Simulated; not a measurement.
Method: PBE-D3(BJ)/def2-SVP // B3LYP-D3(BJ)/def2-SVP. All species are isolated molecules in the gas phase.  In the def2 sets, heavy atoms carry core potentials.

Reference species: adamantane-like cage (HSn)3(trifluoromethylSn)O6 (neutral, multiplicity 1).

The HOMO–LUMO gap is 3.66 eV and the LUMO comes out as -2.98 eV. The HOMO comes out as -6.64 eV.

Changed species: adamantane-like cage (HSn)3(vinylSn)O6 (Y = vinyl; the reference has Y = trifluoromethyl).

**Question.** Predict the effect on the HOMO–LUMO gap, LUMO and HOMO.

**Answer.** the HOMO–LUMO gap increases by 0.09 eV, to 3.75 eV; the LUMO increases by 0.38 eV, to -2.60 eV; the HOMO goes up by 0.29 eV, to -6.35 eV.
